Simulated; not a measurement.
Program: an electronic-structure code. Geometries: PBE0-D4/def2-TZVP. ΔE: electronic, gas phase. CCSD(T)/CBS is the MP2 limit (def2-TZVPP, def2-QZVPP) plus CCSD(T) − MP2 in def2-TZVPP, frozen cores. This one scheme is used for every species. DFT in def2-TZVPP. B3LYP here is the variant with VWN-RPA as its local correlation; programs differ in this. One conformer a species, not always the lowest.

Consider the redistribution: `BSBS` + `CB(O)S` → `BSBC` + `OB(S)S`.

`BSBS`:

Z-matrix (Å, degrees):
```
B
S 1 1.784
H 1 1.191 2 120.7
H 1 1.192 2 116.5 3 -180.0
B 2 1.815 1 102.6 3 0.0
S 5 1.780 2 117.5 1 -180.0
H 5 1.189 2 120.8 1 0.0
H 6 1.343 5 96.8 2 -180.0
```

`CB(O)S`:

```xyz
9

C     0.146   -1.099   -0.065
B     0.173    0.451    0.144
O     1.239    1.017    0.768
S    -1.182    1.545   -0.416
H    -0.704   -1.548    0.458
H     0.030   -1.356   -1.122
H     1.060   -1.567    0.305
H     1.193    1.971    0.868
H    -1.956    0.584   -0.940
```

`BSBC`:

Z-matrix (Å, degrees):
```
C
B 1 1.552
H 1 1.097 2 109.5
H 1 1.097 2 109.0 3 -114.1
H 1 1.091 2 115.5 3 123.3
S 2 1.815 1 120.6 3 -124.7
H 2 1.195 1 122.0 3 55.5
B 6 1.789 2 103.7 1 -179.7
H 8 1.191 6 120.3 2 -0.0
H 8 1.192 6 117.2 2 179.9
```

`OB(S)S`:

```xyz
7

O     1.406    0.320    0.141
B     0.092   -0.007    0.060
S    -0.703   -0.965    1.390
S    -0.869    0.516   -1.382
H     1.850    0.008    0.934
H    -1.929   -1.013    0.847
H     0.153    1.141   -1.990
```

(1) Is it downhill or uphill in electronic energy at CCSD(T)/CBS, and by how much? (Best estimate.)

(2) What do these levels give: PBE-D4, ωB97M-V, PBE0, B3LYP, CCSD/def2-TZVPP, HF/def2-QZVPP? (An estimate is asked.)

Largest T1 diagnostic among the species: 0.015.

Results:

(1) Computed: Uphill: ΔE = +5.4 kcal/mol.

(2) The program gave: PBE-D4 6.0, ωB97M-V 5.3, PBE0 5.5, B3LYP 5.4, CCSD/def2-TZVPP 5.3, HF/def2-QZVPP 4.0 kcal/mol.

In def2-TZVPP, CCSD(T) changes the Hartree–Fock value by +1.6 kcal/mol (the triples alone add +0.3 kcal/mol) and MP2 changes it by +1.4 kcal/mol.

Wall times of runs on species here (7 to 10 atoms): PBE-D4/def2-TZVPP single point (4 runs), 1.5 to 2.4 s each on 2 threads; B97M-V/def2-TZVPP single point (3 runs), 4.5 to 7 s each on 2 threads; CCSD(T)/def2-QZVPP single point, 6 s on one NVIDIA H100 GPU, with 2 threads; MP2/def2-QZVPP single point (3 runs), 14 to 15 s each on 2 threads; PBE0-D4/def2-TZVP relaxation (4 runs), 15 to 21 s each on 2 threads; PBE0-D4/def2-TZVP vibrational analysis (3 runs), 72 to 89 s each on 2 threads. They ran on various AMD EPYC and Intel Xeon processors (where recorded). Some hosts and some GPUs were shared, so the times are rough. The program was a development build.
